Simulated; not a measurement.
Reactions of `BN=C=O`.

Program: an electronic-structure code. Geometries: PBE0-D4/def2-TZVP. ΔE: electronic, gas phase. CBS: MP2 limit from def2 TZ/QZ plus the TZ coupled-cluster correction, frozen cores. This one scheme is used for every species, atoms too. DFT in def2-TZVPP. B3LYP here is the variant with VWN-RPA as its local correlation; programs differ in this. No spin–orbit coupling; open shells (•) take unrestricted orbitals. Spin–orbit coupling would lower the free atoms: a little for B, C, O. One conformer a species, not always the lowest.

| reaction | r2SCAN-D4 (kJ/mol) | ωB97X-V (kJ/mol) | B2PLYP (kJ/mol) | B3LYP-D4 (kJ/mol) |
| --- | --- | --- | --- | --- |
| `BN=C=O` + `OC[SiH2]Cl` → `BOC[SiH2]Cl` + `N=C=O` | -34 | -36 | -36 | -34 |
| `BN=C=O` → B• + C• + 2 H• + N• + O• | 2675 | 2655 | 2648 | 2675 |
| `BN=C=O` → `BOC#N` | 121 | 100 | 102 | 110 |
| `BN=C=O` → `OC1=NB1` | 157 | 140 | 162 | 164 |
| `BN=C=O` + `O[SiH](F)F` → `B[Si](O)(F)F` + `N=C=O` | 144 | 137 | 148 | 145 |
| `BN=C=O` + `[AlH2][SiH]([SiH3])O[SiH3]` → `B[SiH]([SiH3])O[SiH3]` + `O=C=[N][AlH2]` | -19 | -22 | -21 | -16 |
| `BN=C=O` + `F[SiH](F)F` → `B[Si](F)(F)F` + `N=C=O` | 142 | 135 | 146 | 144 |
| `BN=C=O` + `BNC` → `BN(B)C` + `N=C=O` | 21 | 16 | 20 | 22 |
| `BN=C=O` → `[BH2]`• + `[N]=C=O`• | 579 | 592 | 592 | 586 |
| `BN=C=O` + `[SiH3][SiH2]N[SiH2]Cl` → `BN([SiH2][SiH3])[SiH2]Cl` + `N=C=O` | -7 | -9 | -5 | -7 |

Task: Give the CCSD(T)/CBS values in the same order. (Estimate.)

Result: the program gave: -38, 2621, 86, 140, 140, -23, 139, 12, 596, -13 kJ/mol.

Largest T1 diagnostic: 0.026, for `[N]=C=O`•, so its coupled-cluster energy is less sure.

Wall times of runs on species here (3 to 15 atoms): PBE0-D4/def2-TZVPP single point (19 runs), 0.81 to 8 s each on 2 to 4 threads, plus one NVIDIA H100 GPU for one of the runs; PBE0-D4/def2-TZVP vibrational analysis (16 runs), 1.7 s to 6.3 min each on 2 to 4 threads. They ran on various AMD EPYC, Arm Neoverse and Intel Xeon processors (where recorded). Some hosts and some GPUs were shared, and the program was a development build.
